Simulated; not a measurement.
Reactions of H₄O₃SiTe (`O[Si](O)(O)[TeH]`).

Isolated molecules relaxed with PBE0-D4/def2-TZVP; ΔE leaves out vibrations. CCSD(T)/CBS adds triple-zeta CCSD(T) − MP2 to the extrapolated MP2 energy (def2 sets, frozen cores). This one scheme is used for every species. Functionals use def2-TZVPP. Elements past krypton have def2 core potentials. For Ge, Te, Ti outer-core shells are correlated without core-valence functions, which leaves a few kJ/mol of doubt a bond. Scalar relativity is left out up to krypton. One conformer a species, not always the lowest.

| reaction | CCSD(T)/CBS(def2) (eV) |
| --- | --- |
| `O[Si](O)(O)[TeH]` + `C[O][Ti]([OH])([O]C)[O]C` → `C[O][Ti]([O]C)([O]C)[O][Si](O)(O)O` + H₂Te | -1.01 |
| `O[Si](O)(O)[TeH]` + `CCOCC` → `CCO[Si](O)(O)O` + `CC[TeH]` | -1.07 |
| `O[Si](O)(O)[TeH]` + `CC` → `CC[TeH]` + `O[SiH](O)O` | 0.93 |
| `O[Si](O)(O)[TeH]` + `CCO` → `CCO[Si](O)(O)O` + H₂Te | ? |
| `O[Si](O)(O)[TeH]` + `[NH2][AlH][CH2][SiH3]` → `[SiH3][CH2][AlH][TeH]` + `N[Si](O)(O)O` | -0.49 |
| `O[Si](O)(O)[TeH]` + `N[CH2][GeH3]` → `[GeH3][CH2][TeH]` + `N[Si](O)(O)O` | -0.80 |
| `O[Si](O)(O)[TeH]` + H–F → `O[Si](O)(O)F` + H₂Te | ? |
| `O[Si](O)(O)[TeH]` + `O=CC(F)S` → `O[Si](O)(S)[TeH]` + `O=CC(O)F` | 0.42 |

Problem. Fill in the missing values. (Best estimate.)

Solution. The calculation gave: `O[Si](O)(O)[TeH]` + `CCO` → `CCO[Si](O)(O)O` + H₂Te: -0.68 eV; `O[Si](O)(O)[TeH]` + H–F → `O[Si](O)(O)F` + H₂Te: -1.04 eV.

Largest T1 diagnostic: 0.022, for `C[O][Ti]([OH])([O]C)[O]C`.

Wall times of runs on species here (2 to 24 atoms): PBE0-D4/def2-TZVPP single point (20 runs), 0.15 to 14 s each on 2 to 11 threads, plus one NVIDIA H100 GPU for 3 of the runs; PBE0-D4/def2-TZVP vibrational analysis (14 runs), 1.2 s to 3.5 min each on 2 to 4 threads. They ran on various AMD EPYC, Arm Neoverse and Intel Xeon processors (where recorded). Some hosts and some GPUs were shared, and the program was a development build.
